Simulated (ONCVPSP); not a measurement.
Ac (Z = 89): excitation energies, all-electron against ONCV

actinium, optimised norm-conserving Vanderbilt (ONCV), made with ONCVPSP 4.0.1 (LDA (Perdew-Wang 92), fully relativistic). Core [Xe] 4f14 5d10, reference 6s2 6p6 6d1 7s2. Waves: 6s+7s: rc 2.70 bohr, ncon 4, nbas 7, qcut 4 1/bohr, 2 projectors; 6p: rc 3.00 bohr, ncon 3, nbas 6, qcut 4.4 1/bohr, 2 projectors, debl 1.9 Ha; 6d: rc 4.00 bohr, ncon 4, nbas 8, qcut 3.6 1/bohr, 1 projector; f scattering state at 0.04 Ha: rc 3.10 bohr, ncon 4, nbas 7, qcut 4.1 1/bohr, 2 projectors, debl 0.4 Ha. Local part: polynomial inside 2.45 bohr (lpopt 5, dvloc0 6 Ha). Core correction: polynomial model core, fcfact 0.4.

Open shells are filled in proportion to 2j + 1.

Energies are relative to the spin-unpolarised reference configuration 6s2 6p6 6d1 7s2; without spin polarisation the order of configurations can differ from experiment. Not all tests gave a result: 1 of 4 tests not solved or not reliable.

| valence configuration | charge | ΔE all-electron (eV) | error AE − PS (meV) |
| --- | --- | --- | --- |
| 6s2 6p6 6d1 7s1 | +1 | 6.449 | -1.2 |
| 6s2 6p6 6d1 7s0 | +2 | 17.957 | -7.6 |
| 6s2 6p6 6d2 7s0 | +1 | 7.822 | -15 |

Run time: the ONCVPSP run behind this took 10 s of wall time on one thread (processor not recorded).
